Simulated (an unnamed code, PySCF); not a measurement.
Gas-phase reaction R1 → P1, each structure at its B3LYP-D3(BJ)/def2-TZVP stationary point, reached from a drawn start; harmonic modes at that level show minima.
R1, C4F6 (SMILES FC(F)=C(F)C(F)=C(F)F) (charge 0, multiplicity 1, Z-matrix in Å and degrees):
```
C
C 1 1.3344
F 2 1.3133 1 125.38
F 2 1.3155 3 112.02 1 -180.00
F 1 1.3448 2 117.27 3 -180.00
C 1 1.4483 2 126.97 3 0.00
C 6 1.3344 1 126.97 2 -180.00
F 7 1.3133 6 125.38 1 0.00
F 7 1.3155 8 112.02 6 180.00
F 6 1.3448 7 117.27 8 180.00
```
P1, C4F6 (SMILES FC1=C(F)C(F)(F)C1(F)F) (charge 0, multiplicity 1):
```xyz
10

F      0.9057     2.2189    -0.5140
C      0.5160     0.9986    -0.2440
C      1.1320    -0.1778    -0.0999
F      2.3741    -0.5853    -0.1706
C     -0.1298    -0.9402     0.1880
F     -0.4836    -1.8819    -0.7111
F     -0.2345    -1.4911     1.4153
C     -0.8571     0.4486     0.0180
F     -1.4868     0.9005     1.1224
F     -1.7360     0.5096    -1.0040
```

```json
[
 {"level": "SVWN5/def2-TZVPP", "reaction energy (kcal/mol)": "-12.19", "minus MP2/CBS(cc-pVTZ, cc-pVQZ) + ΔCCSD(T)/cc-pVDZ": "2.72"},
 {"level": "PBE-D3(BJ)/def2-TZVPP", "reaction energy (kcal/mol)": "-10.38", "minus MP2/CBS(cc-pVTZ, cc-pVQZ) + ΔCCSD(T)/cc-pVDZ": "4.52"},
 {"level": "PBE-D4/def2-TZVPP", "reaction energy (kcal/mol)": "-10.64", "minus MP2/CBS(cc-pVTZ, cc-pVQZ) + ΔCCSD(T)/cc-pVDZ": "4.27"},
 {"level": "BLYP/def2-TZVPP", "reaction energy (kcal/mol)": "-4.35", "minus MP2/CBS(cc-pVTZ, cc-pVQZ) + ΔCCSD(T)/cc-pVDZ": "10.55"},
 {"level": "BLYP-D4/def2-TZVPP", "reaction energy (kcal/mol)": "-5.24", "minus MP2/CBS(cc-pVTZ, cc-pVQZ) + ΔCCSD(T)/cc-pVDZ": "9.67"},
 {"level": "revPBE-D3(BJ)/def2-TZVPP", "reaction energy (kcal/mol)": "-10.23", "minus MP2/CBS(cc-pVTZ, cc-pVQZ) + ΔCCSD(T)/cc-pVDZ": "4.68"},
 {"level": "r2SCAN/def2-TZVPP", "reaction energy (kcal/mol)": "-10.52", "minus MP2/CBS(cc-pVTZ, cc-pVQZ) + ΔCCSD(T)/cc-pVDZ": "4.38"},
 {"level": "r2SCAN-D4/def2-TZVPP", "reaction energy (kcal/mol)": "-10.59", "minus MP2/CBS(cc-pVTZ, cc-pVQZ) + ΔCCSD(T)/cc-pVDZ": "4.32"},
 {"level": "B3LYP/def2-TZVPP", "reaction energy (kcal/mol)": "-7.69", "minus MP2/CBS(cc-pVTZ, cc-pVQZ) + ΔCCSD(T)/cc-pVDZ": "7.22"},
 {"level": "PBE0-D3(BJ)/def2-TZVPP", "reaction energy (kcal/mol)": "-13.92", "minus MP2/CBS(cc-pVTZ, cc-pVQZ) + ΔCCSD(T)/cc-pVDZ": "0.98"},
 {"level": "PBE0-D4/def2-TZVPP", "reaction energy (kcal/mol)": "-14.14", "minus MP2/CBS(cc-pVTZ, cc-pVQZ) + ΔCCSD(T)/cc-pVDZ": "0.77"},
 {"level": "BHLYP-D3(BJ)/def2-TZVPP", "reaction energy (kcal/mol)": "-11.57", "minus MP2/CBS(cc-pVTZ, cc-pVQZ) + ΔCCSD(T)/cc-pVDZ": "3.34"},
 {"level": "M06-2X/def2-TZVPP", "reaction energy (kcal/mol)": "-11.41", "minus MP2/CBS(cc-pVTZ, cc-pVQZ) + ΔCCSD(T)/cc-pVDZ": "3.50"},
 {"level": "CAM-B3LYP-D3(BJ)/def2-TZVPP", "reaction energy (kcal/mol)": "-10.80", "minus MP2/CBS(cc-pVTZ, cc-pVQZ) + ΔCCSD(T)/cc-pVDZ": "4.11"},
 {"level": "wB97X-V/def2-TZVPP", "reaction energy (kcal/mol)": "-16.12", "minus MP2/CBS(cc-pVTZ, cc-pVQZ) + ΔCCSD(T)/cc-pVDZ": "-1.22"},
 {"level": "B2PLYP/def2-TZVPP", "reaction energy (kcal/mol)": "-11.01", "minus MP2/CBS(cc-pVTZ, cc-pVQZ) + ΔCCSD(T)/cc-pVDZ": "3.89"},
 {"level": "MP2/cc-pVQZ", "reaction energy (kcal/mol)": "-16.54", "minus MP2/CBS(cc-pVTZ, cc-pVQZ) + ΔCCSD(T)/cc-pVDZ": "-1.64"},
 {"level": "MP2/CBS(cc-pVTZ, cc-pVQZ)", "reaction energy (kcal/mol)": "-17.02", "minus MP2/CBS(cc-pVTZ, cc-pVQZ) + ΔCCSD(T)/cc-pVDZ": "-2.12"},
 {"level": "SCS-MP2/cc-pVQZ", "reaction energy (kcal/mol)": "-15.31", "minus MP2/CBS(cc-pVTZ, cc-pVQZ) + ΔCCSD(T)/cc-pVDZ": "-0.41"},
 {"level": "MP2/CBS(cc-pVTZ, cc-pVQZ) + ΔCCSD(T)/cc-pVDZ", "reaction energy (kcal/mol)": "-14.91", "minus MP2/CBS(cc-pVTZ, cc-pVQZ) + ΔCCSD(T)/cc-pVDZ": "0.00"}
]
```

 The comparison column counts from a level with limits of its own.

P less R. No zero-point or thermal terms. One arrangement of each flexible species, with no search for the lowest. R1 is the planar s-trans form; free hexafluorobutadiene prefers a twisted (gauche) one.

Frozen-core correlation throughout. CBS: X⁻³ extrapolation of the correlation energy, Hartree–Fock from the larger set.

Run with the unnamed code (Gaussian orbitals); PySCF for M06-2X and the D3/D4 terms. No computed number here is a measurement.

The unnamed code is an electronic-structure program.
